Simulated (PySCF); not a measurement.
C5H4, singlet, geometry from GFN2-xTB.

Here is a job for PySCF.
```python
from pyscf import gto, scf, mp

mol = gto.M(
    atom='''
C     2.27253644    0.67598561    0.36250803
C     1.28823335    0.09990011   -0.01183907
C     0.14581674   -0.59566508   -0.46698693
C    -1.07121678   -0.26503741   -0.12975325
C    -2.27616866    0.05985493    0.20225071
H     3.13040488    1.18152419    0.69141800
H     0.32960355   -1.43728700   -1.12527059
H    -2.85747924    0.75982189   -0.37773600
H    -2.75773569   -0.35428804    1.07451162
''',
    basis='def2-svp',
    verbose=4,
    max_memory=1800,
)

mf = scf.RHF(mol)
mf.kernel()

pt = mp.MP2(mf, frozen=5)
pt.kernel()
print('E(MP2) = %.10f' % pt.e_tot)
```

Problem. What does this run give for the SCF-reference HOMO-LUMO gap, SCF-reference dipole moment, number of basis functions?

Solution. 
The SCF-reference HOMO-LUMO gap comes out as 12.55 eV. The SCF-reference dipole moment is 0.81 D and the number of basis functions is 90.
